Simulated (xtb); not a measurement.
Intended: F3Lu (SMILES [F][Lu]([F])[F]), singlet, at a GFN2-xTB geometry (such geometries of metal compounds can be far from the true shape), GFN2-xTB in xtb.

Here is a job for xtb.
```
$ xtb mol.xyz --gfn 2 --chrg 0 --uhf 0 --json

# file mol.xyz
4

Lu    0.00000000   -0.00000000    0.00000000
F    -0.47932719   -0.29239181    0.01395790
F     0.01247464    1.74527346   -0.67733296
F     1.58528266   -0.77063408    0.63080664
```

What the program printed (banner, timings and long lists left out):

```
   ID    Z sym.   atoms
    1   71 Lu     1
    2    9 F      2-4

           -------------------------------------------------
          |                Calculation Setup                |
           -------------------------------------------------

           -------------------------------------------------
          |                 G F N 2 - x T B                 |
           -------------------------------------------------

          ...................................................
          :                      SETUP                      :
          :.................................................:
          :  # basis functions                  22          :
          :  # atomic orbitals                  21          :
          :  # shells                            9          :
          :  # electrons                        24          :
          :  max. iterations                   250          :
          :  Hamiltonian                  GFN2-xTB          :
          :  restarted?                      false          :
          :  GBSA solvation                  false          :
          :  PC potential                    false          :
          :  electronic temp.          300.0000000     K    :
          :  accuracy                    1.0000000          :
          :  -> integral cutoff          0.2500000E+02      :
          :  -> integral neglect         0.1000000E-07      :
          :  -> SCF convergence          0.1000000E-05 Eh   :
          :  -> wf. convergence          0.1000000E-03 e    :
          :  Broyden damping             0.4000000          :
          :  net charge                          0          :
          :  unpaired electrons                  0          :
          ...................................................

 iter      E             dE          RMSdq      gap      omega  full diag
   1    -13.3247982 -0.133248E+02  0.185E+01    0.06       0.0  T
   2    -15.0837833 -0.175899E+01  0.163E+01    7.22       1.0  T
   3    -15.3500566 -0.266273E+00  0.157E+01    7.51       1.0  T
   4    -15.3351304  0.149261E-01  0.159E+01    7.62       1.0  T
   5    -15.5612344 -0.226104E+00  0.232E+00    3.42       1.0  T
   6    -15.5589169  0.231754E-02  0.137E+00    3.22       1.0  T
   7    -15.5590790 -0.162099E-03  0.136E+00    3.23       1.0  T
   8    -15.5618289 -0.274998E-02  0.197E-01    3.41       1.0  T
   9    -15.5619409 -0.111930E-03  0.182E-01    3.44       1.0  T
[...]
        18                          0.0234349               0.6377
        19                          0.0862236               2.3463
        20                          0.0973415               2.6488
        21                          0.2528805               6.8812
      -------------------------------------------------------------
                  HL-Gap            0.1283930 Eh            3.4938 eV
             Fermi-level           -0.4466510 Eh          -12.1540 eV

     #   Z          covCN         q      C6AA      α(0)
     1  71 Lu       1.904     0.831   233.906    32.559
     2   9 F        0.637    -0.239    11.673     4.032
     3   9 F        0.635    -0.296    12.310     4.140
     4   9 F        0.635    -0.296    12.310     4.140

 Mol. C6AA /au·bohr⁶  :        622.730306
 Mol. C8AA /au·bohr⁸  :      60658.596732
 Mol. α(0) /au        :         44.871139

Wiberg/Mayer (AO) data.
largest (>0.10) Wiberg bond orders for each atom

 ---------------------------------------------------------------------------
     #   Z sym  total        # sym  WBO       # sym  WBO       # sym  WBO
 ---------------------------------------------------------------------------
     1  71 Lu   3.613 --     2 F    1.306     3 F    1.153     4 F    1.153
     2   9 F    1.336 --     1 Lu   1.306
     3   9 F    1.214 --     1 Lu   1.153
     4   9 F    1.214 --     1 Lu   1.153
 ---------------------------------------------------------------------------

Topologies differ in total number of bonds
Writing topology from bond orders to xtbtopo.mol

molecular dipole:
                 x           y           z       tot (Debye)
 q only:       -0.678      -0.414       0.020
   full:       -0.879      -0.536       0.026       2.618
molecular quadrupole (traceless):
                xx          xy          yy          xz          yz          zz
 q only:       -0.440       1.725      -2.043      -1.565       2.653       2.483
  q+dip:       -0.501       1.715      -2.089      -1.604       2.724       2.590
   full:       -1.182       3.137      -4.064      -3.133       5.348       5.247

           -------------------------------------------------
          | TOTAL ENERGY               36.299538105628 Eh   |
          | GRADIENT NORM             225.778654757651 Eh/α |
          | HOMO-LUMO GAP               3.493750079694 eV   |
           -------------------------------------------------

normal termination of xtb
```

Task: Diagnose this run.

Result: Atom 2 was placed far too close to atom 1. The run ends without an error, but with the wrong result: 36.29954 Eh against -15.41021 Eh for the correct input (51.71 Eh). Signs: gap 3.49 eV in place of 4.15 eV; gradient norm 225.779 Eh/bohr in place of 0.000 Eh/bohr. Mend: move it back to a bonding distance.
```diff
-F    -0.47932719   -0.29239181    0.01395790
+F     -1.59775730    -0.97463938     0.04652633
```
